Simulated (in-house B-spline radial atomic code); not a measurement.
Radial electron density of the dubnium ion Db⁸⁺, [Rn] 5f11. Computed with an all-electron radial atomic-structure program (B-spline basis): Dirac-Kohn-Sham OLYP, spherical fractional occupations, Fermi nucleus of rms radius 5.95995 fm.

Columns: r (bohr), 4πr²n(r) (electrons per bohr), bar.

```
 0.00019    5.803 #
0.000236    7.947 ##
0.000293    10.74 ##
0.000363    14.31 ###
 0.00045     18.9 ####
0.000558    24.74 #####
0.000691    32.04 #######
0.000857    41.19 #########
 0.00106    52.23 ###########
 0.00132    65.92 ##############
 0.00163    81.32 #################
 0.00202       99 #####################
 0.00251    118.3 #########################
 0.00311    137.7 #############################
 0.00385    155.5 #################################
 0.00478    169.7 ####################################
 0.00592    177.7 #####################################
 0.00734    178.1 #####################################
  0.0091    171.2 ####################################
  0.0113    160.5 ##################################
   0.014    153.1 ################################
  0.0173      156 #################################
  0.0215    172.5 ####################################
  0.0266    195.3 #########################################
   0.033    209.5 ############################################
  0.0409    202.4 ##########################################
  0.0507    181.2 ######################################
  0.0629    172.9 ####################################
  0.0779    191.7 ########################################
  0.0966    210.4 ############################################
    0.12    190.2 ########################################
   0.148    150.7 ################################
   0.184    143.4 ##############################
   0.228    160.3 ##################################
   0.283    140.3 #############################
   0.351    89.24 ###################
   0.435    62.38 #############
   0.539    60.46 #############
   0.668    52.36 ###########
   0.828    36.69 ########
    1.03    23.53 #####
    1.27    13.73 ###
    1.58    5.743 #
    1.95    1.595 
    2.42   0.2564 
       3  0.02083 
    3.72 0.0006706 
    4.61 6.586e-06
```

On this grid the curve has 4 maxima, near 0.00734, 0.033, 0.0966, 0.228 bohr.

The 6p3/2 radial function P(r) = rR(r), positive near the nucleus, with its small component Q(r) (sign convention: Q ≈ (P' + κP/r)/2c):

```json
{"r (bohr)": "0.000691", "P": "0.001263", "Q": "-0.0002524"}
{"r (bohr)": "0.00106", "P": "0.002729", "Q": "-0.0005464"}
{"r (bohr)": "0.00163", "P": "0.005857", "Q": "-0.001176"}
{"r (bohr)": "0.00251", "P": "0.01239", "Q": "-0.002499"}
{"r (bohr)": "0.00385", "P": "0.02537", "Q": "-0.005154"}
{"r (bohr)": "0.00592", "P": "0.05007", "Q": "-0.0103"}
{"r (bohr)": "0.0091", "P": "0.09252", "Q": "-0.01947"}
{"r (bohr)": "0.014", "P": "0.1538", "Q": "-0.03379"}
{"r (bohr)": "0.0215", "P": "0.2117", "Q": "-0.051"}
{"r (bohr)": "0.033", "P": "0.1989", "Q": "-0.06096"}
{"r (bohr)": "0.0507", "P": "0.02458", "Q": "-0.04545"}
{"r (bohr)": "0.0779", "P": "-0.2464", "Q": "0.0006777"}
{"r (bohr)": "0.12", "P": "-0.2103", "Q": "0.0357"}
{"r (bohr)": "0.184", "P": "0.2817", "Q": "0.01006"}
{"r (bohr)": "0.283", "P": "0.2607", "Q": "-0.02456"}
{"r (bohr)": "0.435", "P": "-0.5097", "Q": "-0.001493"}
{"r (bohr)": "0.668", "P": "-0.1797", "Q": "0.016"}
{"r (bohr)": "1.03", "P": "0.9308", "Q": "-0.001161"}
{"r (bohr)": "1.58", "P": "0.8515", "Q": "-0.007423"}
{"r (bohr)": "2.42", "P": "0.22", "Q": "-0.0022"}
{"r (bohr)": "3.72", "P": "0.01221", "Q": "-0.0001321"}
```

Run time: the run behind this took 2.2 s on one thread (processor not recorded).
